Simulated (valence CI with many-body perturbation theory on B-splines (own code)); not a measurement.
## Level structure of No30+

Computed by relativistic CI+MBPT: four valence electrons over a frozen Dirac-Fock core [Xe] 4f14, radial functions for each j: 9 s, 9 p, 10 d, 8 f, 5 g, 3 h, 1 i, with the one-electron correlation potential Σ1, the two-electron term Σ2, the three-electron term Σ3, Breit, model QED; selected CI, second order for the rest (own B-spline code, finite nucleus).

No measured spectrum was set against this ion. As an estimate, large intervals hold to a few tenths of a per cent, small ones and those within an open d or f shell to about a per cent. Only levels of the ground parity were solved; by the run's estimate the other parity begins above the list, which can be wrong where configurations are misplaced.

Levels 1 to 34 of 34, with energies above the lowest level, (5d3/2^4) J=0. "Leading %" is the weight of the configuration and term that name the level; weights of strongly mixed levels are sums over their largest components and can fall short. In the jj column 3d3/2^4 stands for four electrons in 3d with j = 3/2. Lifetimes count E1, E2, E3, M1 and M2 decay at the calculated energies, and are blank where another channel may lead or the interval is too uncertain; long ones can be off by a factor of two.

| No. | Configuration | Term | J | E (cm⁻¹) | Leading % | Lifetime | Second component | Leading jj |
| --- | --- | --- | --- | --- | --- | --- | --- | --- |
| 1 | 5d⁴ | ³P | 0 | 0 | 60 |  | 25 % 5d⁴ ⁵D | 5d3/2^4 (99 %) |
| 2 | 5d⁴ | ⁵D | 1 | 154240 | 56 | 11.2 μs | 43 % 5d⁴ ³P | 5d3/2^3 5d5/2 (99 %) |
| 3 | 5d⁴ | ³F | 4 | 182800 | 28 |  | 24 % 5d⁴ ¹G | 5d3/2^3 5d5/2 (99 %) |
| 4 | 5d⁴ | ⁵D | 2 | 187380 | 30 | 1.33 ms | 19 % 5d⁴ ³D | 5d3/2^3 5d5/2 (96 %) |
| 5 | 5d⁴ | ³F | 3 | 194290 | 31 | 65.6 ms | 20 % 5d⁴ ³G | 5d3/2^3 5d5/2 (97 %) |
| 6 | 5d⁴ | ⁵D | 0 | 328500 | 67 | 4.66 μs | 23 % 5d⁴ ¹S | 5d3/2^2 5d5/2^2 (98 %) |
| 7 | 5d⁴ | ⁵D | 2 | 328610 | 56 | 6.47 μs | 13 % 5d⁴ ¹D | 5d3/2^2 5d5/2^2 (97 %) |
| 8 | 5d⁴ | ³H | 4 | 336550 | 40 | 11.0 μs | 34 % 5d⁴ ⁵D | 5d3/2^2 5d5/2^2 (99 %) |
| 9 | 5d⁴ | ⁵D | 3 | 338690 | 49 | 11.1 μs | 29 % 5d⁴ ³G | 5d3/2^2 5d5/2^2 (96 %) |
| 10 | 5d⁴ | ³H | 5 | 349340 | 66 | 22.0 μs | 34 % 5d⁴ ³G | 5d3/2^2 5d5/2^2 (100 %) |
| 11 | 5d⁴ | ³D | 1 | 357640 | 43 | 11.5 μs | 39 % 5d⁴ ³P | 5d3/2^2 5d5/2^2 (98 %) |
| 12 | 5d⁴ | ¹I | 6 | 357800 | 54 | 18.1 ms | 46 % 5d⁴ ³H | 5d3/2^2 5d5/2^2 (99 %) |
| 13 | 5d⁴ | ³F | 3 | 364860 | 45 | 16.7 μs | 22 % 5d⁴ ³D | 5d3/2^2 5d5/2^2 (98 %) |
| 14 | 5d⁴ | ³G | 4 | 368160 | 53 | 52.0 μs | 40 % 5d⁴ ¹G | 5d3/2^2 5d5/2^2 (99 %) |
| 15 | 5d⁴ | ³F | 2 | 370120 | 34 | 35.2 μs | 29 % 5d⁴ ³P | 5d3/2^2 5d5/2^2 (98 %) |
| 16 | 5d⁴ | ³F | 2 | 397250 | 52 | 9.14 μs | 28 % 5d⁴ ³P | 5d3/2^2 5d5/2^2 (98 %) |
| 17 | 5d⁴ | ³F | 4 | 407190 | 65 |  | 29 % 5d⁴ ¹G | 5d3/2^2 5d5/2^2 (98 %) |
| 18 | 5d⁴ | ¹D | 2 | 433350 | 46 | 130 μs | 27 % 5d⁴ ³P | 5d3/2^2 5d5/2^2 (96 %) |
| 19 | 5d⁴ | ³P | 0 | 468170 | 50 | 26.6 μs | 49 % 5d⁴ ¹S | 5d3/2^2 5d5/2^2 (91 %) |
| 20 | 5d⁴ | ⁵D | 4 | 511460 | 40 | 5.21 μs | 23 % 5d⁴ ³H | 5d3/2 5d5/2^3 (97 %) |
| 21 | 5d⁴ | ³F | 3 | 513280 | 41 | 4.66 μs | 33 % 5d⁴ ⁵D | 5d3/2 5d5/2^3 (98 %) |
| 22 | 5d⁴ | ³D | 1 | 523900 | 47 | 3.77 μs | 29 % 5d⁴ ³P | 5d3/2 5d5/2^3 (98 %) |
| 23 | 5d⁴ | ³G | 5 | 528790 | 66 | 9.35 μs | 34 % 5d⁴ ³H | 5d3/2 5d5/2^3 (100 %) |
| 24 | 5d⁴ | ³H | 6 | 531500 | 54 | 11.1 μs | 46 % 5d⁴ ¹I | 5d3/2 5d5/2^3 (99 %) |
| 25 | 5d⁴ | ³F | 2 | 544200 | 45 | 5.92 μs | 37 % 5d⁴ ³P | 5d3/2 5d5/2^3 (97 %) |
| 26 | 5d⁴ | ³D | 3 | 549100 | 36 | 7.86 μs | 30 % 5d⁴ ¹F | 5d3/2 5d5/2^3 (99 %) |
| 27 | 5d⁴ | ¹S | 0 | 564240 | 72 | 10.0 μs | 23 % 5d⁴ ³P | 5d3/2 5d5/2^3 (89 %) |
| 28 | 5d⁴ | ³P | 1 | 577860 | 87 | 6.58 μs | 9 % 5d⁴ ³D | 5d3/2 5d5/2^3 (99 %) |
| 29 | 5d⁴ | ³F | 3 | 579280 | 63 | 9.23 μs | 33 % 5d⁴ ¹F | 5d3/2 5d5/2^3 (99 %) |
| 30 | 5d⁴ | ¹G | 4 | 582340 | 63 | 8.28 μs | 24 % 5d⁴ ³F | 5d3/2 5d5/2^3 (98 %) |
| 31 | 5d⁴ | ¹D | 2 | 588200 | 57 | 9.07 μs | 27 % 5d⁴ ³P | 5d3/2 5d5/2^3 (94 %) |
| 32 | 5d⁴ | ³F | 4 | 708330 | 46 | 3.67 μs | 21 % 5d⁴ ¹G | 5d5/2^4 (98 %) |
| 33 | 5d⁴ | ¹D | 2 | 727500 | 31 | 3.59 μs | 25 % 5d⁴ ³D | 5d5/2^4 (97 %) |
| 34 | 5d⁴ | ³P | 0 | 779670 | 55 | 2.96 μs | 42 % 5d⁴ ¹S | 5d5/2^4 (95 %) |

The ionisation energy to 5d³ ⁴F3/2 of the next ion comes out as 935.45 eV (NIST: 934 ± 4 eV (theoretical)). All 34 levels together are meant to be complete up to 810890 cm⁻¹.

The calculation behind this needed 2.3 min (wall time) on one thread of Arm Neoverse V2. The host was shared with other jobs, which can slow a run.
